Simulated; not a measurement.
Relaxation of InCl2(nPr) (C3H7Cl2In) with RKS r2SCAN-D4/def2-SVP.

```sh
$ dft run in.yaml --threads 2 --pin off --events-out ev --progress --plain --max-ram 32768MiB --backend cpu
```

```yaml
crystal:
  periodic: [false, false, false]
  atoms:
    - {symbol: In, position_ang: [1.207820, 2.044240, 0.783830]}
    - {symbol: Cl, position_ang: [3.522800, 2.210830, 0.769550]}
    - {symbol: Cl, position_ang: [0.194790, 4.129600, 0.706860]}
    - {symbol: C, position_ang: [0.075480, 0.080250, 0.769340]}
    - {symbol: C, position_ang: [-0.224010, -0.349660, -0.653040]}
    - {symbol: C, position_ang: [-0.991950, -1.671580, -0.655830]}
    - {symbol: H, position_ang: [-0.836100, 0.251950, 1.340570]}
    - {symbol: H, position_ang: [0.712840, -0.637640, 1.284400]}
    - {symbol: H, position_ang: [0.709550, -0.474290, -1.212680]}
    - {symbol: H, position_ang: [-0.823430, 0.415630, -1.158460]}
    - {symbol: H, position_ang: [-1.936400, -1.565700, -0.126550]}
    - {symbol: H, position_ang: [-1.201700, -1.981290, -1.676840]}
    - {symbol: H, position_ang: [-0.409690, -2.452340, -0.171170]}
basis:
  gaussian: {orbitals: def2-SVP}
hamiltonian: {xc: r2scan, dispersion: d4}
scf: {lower_state_search: "off"}
output: {orbitals: {seedname: orbitals}}
relax: {f_tol: 0.02, max_steps: 100}
```

Run time 16 s (2 threads of AMD EPYC 7R13 on a shared host).

Positions (Å) and forces (eV/Å) at steps 1, 2, 3, 4, 5 of 5:

```xyz
13
step=1 energy=-33435.4792 eV
In    1.208    2.044    0.784   -0.752   -1.339    0.089
Cl    3.523    2.211    0.770    0.555    0.038   -0.007
Cl    0.195    4.130    0.707   -0.254    0.515   -0.024
C     0.075    0.080    0.769    0.663    1.153   -0.275
C    -0.224   -0.350   -0.653   -0.175   -0.301    0.259
C    -0.992   -1.672   -0.656    0.279    0.479   -0.152
H    -0.836    0.252    1.341   -0.288    0.071    0.297
H     0.713   -0.638    1.284    0.215   -0.224    0.276
H     0.710   -0.474   -1.213    0.191    0.035   -0.239
H    -0.823    0.416   -1.158   -0.074    0.188   -0.231
H    -1.936   -1.566   -0.127   -0.419   -0.012    0.226
H    -1.202   -1.981   -1.677   -0.145   -0.227   -0.424
H    -0.410   -2.452   -0.171    0.205   -0.376    0.204
13
step=2 energy=-33435.5610 eV
In    1.171    1.978    0.813    0.270    0.464   -0.180
Cl    3.531    2.151    0.793   -0.102    0.013    0.031
Cl    0.139    4.105    0.729    0.061   -0.080    0.033
C     0.105    0.132    0.747   -0.026   -0.047    0.047
C    -0.224   -0.349   -0.663   -0.080   -0.130   -0.036
C    -0.993   -1.673   -0.655    0.122    0.207    0.034
H    -0.796    0.328    1.343   -0.140   -0.159    0.078
H     0.755   -0.569    1.287   -0.062   -0.199    0.076
H     0.702   -0.477   -1.246    0.068    0.025   -0.059
H    -0.823    0.409   -1.192   -0.014    0.072   -0.056
H    -1.943   -1.569   -0.115   -0.123   -0.017    0.069
H    -1.217   -2.005   -1.677   -0.023   -0.032   -0.100
H    -0.407   -2.461   -0.163    0.049   -0.117    0.062
13
step=3 energy=-33435.5799 eV
In    1.180    1.992    0.783    0.039    0.066    0.020
Cl    3.533    2.178    0.784   -0.042   -0.001   -0.001
Cl    0.161    4.121    0.718    0.020   -0.039   -0.001
C     0.100    0.122    0.761    0.005    0.010    0.037
C    -0.221   -0.345   -0.657   -0.069   -0.116   -0.029
C    -0.990   -1.669   -0.655    0.054    0.094   -0.020
H    -0.817    0.284    1.352    0.002    0.006    0.013
H     0.728   -0.608    1.296    0.006    0.002    0.014
H     0.709   -0.466   -1.238    0.016    0.006   -0.021
H    -0.818    0.420   -1.185   -0.003    0.017   -0.020
H    -1.945   -1.569   -0.115   -0.020   -0.008    0.010
H    -1.214   -1.997   -1.681   -0.011   -0.017   -0.009
H    -0.406   -2.463   -0.164    0.004   -0.022    0.008
13
step=4 energy=-33435.5805 eV
In    1.182    1.997    0.787   -0.003   -0.008   -0.005
Cl    3.533    2.183    0.789    0.000    0.000    0.003
Cl    0.166    4.123    0.722    0.000    0.000    0.002
C     0.101    0.124    0.760    0.007    0.012    0.015
C    -0.223   -0.348   -0.659   -0.026   -0.044   -0.022
C    -0.991   -1.671   -0.656    0.027    0.046    0.005
H    -0.815    0.288    1.352    0.001    0.000    0.002
H     0.730   -0.605    1.297    0.000    0.000    0.002
H     0.707   -0.469   -1.242    0.004    0.007   -0.003
H    -0.819    0.417   -1.188    0.004    0.007   -0.003
H    -1.946   -1.572   -0.114   -0.005   -0.007    0.002
H    -1.217   -2.001   -1.682   -0.003   -0.005    0.001
H    -0.407   -2.465   -0.165   -0.003   -0.008    0.001
13
step=5 energy=-33435.5806 eV
In    1.183    1.996    0.786   -0.002   -0.005   -0.004
Cl    3.533    2.184    0.791    0.003    0.000    0.002
Cl    0.166    4.122    0.723   -0.002    0.002    0.001
C     0.101    0.124    0.759    0.003    0.004    0.004
C    -0.224   -0.348   -0.660   -0.009   -0.014   -0.007
C    -0.991   -1.670   -0.655    0.008    0.014    0.002
H    -0.814    0.288    1.351    0.001    0.000   -0.002
H     0.730   -0.605    1.296   -0.001    0.001   -0.002
H     0.706   -0.469   -1.244   -0.001    0.003    0.002
H    -0.819    0.417   -1.190    0.003    0.001    0.002
H    -1.945   -1.572   -0.113    0.001   -0.003   -0.001
H    -1.218   -2.002   -1.681   -0.002   -0.002    0.002
H    -0.407   -2.466   -0.165   -0.003    0.000   -0.001
```

In the def2 sets In takes a core potential; there is no spin–orbit coupling.
